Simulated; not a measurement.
Results of a calculation; reference values are marked as such.
Species: Cf LVIII. Configuration: [Kr] 4d5 (the NIST ground configuration). Code: a radial shooting solver on a logarithmic mesh with Libxc functionals. Model: scalar-relativistic Kohn-Sham, LB94 model potential, spin-polarised, spherical densities, finite nucleus; open shells are filled with parallel spins first (spin-orbit coupling, left out, can overturn this in heavy ions); Fermi nuclear charge, rms radius 5.84 fm (estimated from 0.836 A^(1/3) + 0.57 fm).

Normalised radial functions P(r) = r R(r), r in bohr:

r	3d up	3d down	4d down
0.0005785	0.0000	0.0000	0.0000
0.0006522	0.0000	0.0000	0.0000
0.0007354	0.0001	0.0001	0.0000
0.0008225	0.0001	0.0001	0.0001
0.0009274	0.0001	0.0001	0.0001
0.001046	0.0002	0.0002	0.0001
0.001179	0.0002	0.0002	0.0002
0.001329	0.0003	0.0003	0.0002
0.001499	0.0004	0.0004	0.0003
0.001676	0.0006	0.0006	0.0004
0.00189	0.0008	0.0008	0.0005
0.002131	0.0011	0.0011	0.0007
0.002403	0.0014	0.0014	0.0010
0.002709	0.0020	0.0020	0.0013
0.003055	0.0027	0.0027	0.0018
0.003417	0.0036	0.0036	0.0024
0.003852	0.0049	0.0049	0.0033
0.004343	0.0068	0.0068	0.0045
0.004897	0.0092	0.0092	0.0062
0.005521	0.0126	0.0126	0.0084
0.006225	0.0171	0.0171	0.0115
0.007019	0.0233	0.0233	0.0156
0.007851	0.0310	0.0310	0.0207
0.008852	0.0420	0.0419	0.0280
0.009981	0.0566	0.0566	0.0378
0.01125	0.0762	0.0762	0.0508
0.01269	0.1021	0.1020	0.0680
0.01431	0.1362	0.1361	0.0906
0.016	0.1774	0.1772	0.1178
0.01804	0.2339	0.2337	0.1550
0.02034	0.3064	0.3062	0.2025
0.02293	0.3981	0.3978	0.2622
0.02586	0.5126	0.5122	0.3361
0.02916	0.6534	0.6528	0.4260
0.03261	0.8109	0.8102	0.5251
0.03677	1.0093	1.0084	0.6476
0.04146	1.2382	1.2370	0.7848
0.04674	1.4943	1.4929	0.9321
0.0527	1.7707	1.7690	1.0811
0.05942	2.0558	2.0537	1.2193
0.06646	2.3152	2.3128	1.3236
0.07494	2.5664	2.5636	1.3892
0.08449	2.7666	2.7636	1.3843
0.09526	2.8914	2.8886	1.2856
0.1074	2.9196	2.9175	1.0744
0.1211	2.8370	2.8359	0.7418
0.1365	2.6408	2.6412	0.2945
0.1527	2.3652	2.3671	-0.2028
0.1722	1.9954	1.9986	-0.7754
0.1942	1.5856	1.5891	-1.3242
0.2189	1.1789	1.1817	-1.7761
0.2468	0.8142	0.8156	-2.0664
0.2783	0.5177	0.5181	-2.1553
0.3113	0.3122	0.3121	-2.0525
0.3509	0.1643	0.1641	-1.7766
0.3957	0.0769	0.0768	-1.3944
0.4461	0.0316	0.0315	-0.9860
0.503	0.0112	0.0112	-0.6225
0.5672	0.0033	0.0033	-0.3469
0.6344	0.0009	0.0009	-0.1774
0.7153	0.0002	0.0002	-0.0745
0.8064	0.0000	0.0000	-0.0264
0.9093	0.0000	0.0000	-0.0077

3d up: eigenvalue -7411.7 eV, 0 radial nodes, <r> = 0.125 bohr, 90 % of the charge inside 0.193 bohr. 3d down: eigenvalue -7406.9 eV, 0 radial nodes, <r> = 0.126 bohr, 90 % of the charge inside 0.193 bohr. 4d down (empty): eigenvalue -3615.0 eV, 1 radial node at r = 0.146 bohr, <r> = 0.283 bohr, 90 % of the charge inside 0.412 bohr.

Run time: the calculation behind this took 0.23 s (wall time) on one thread (processor not recorded).
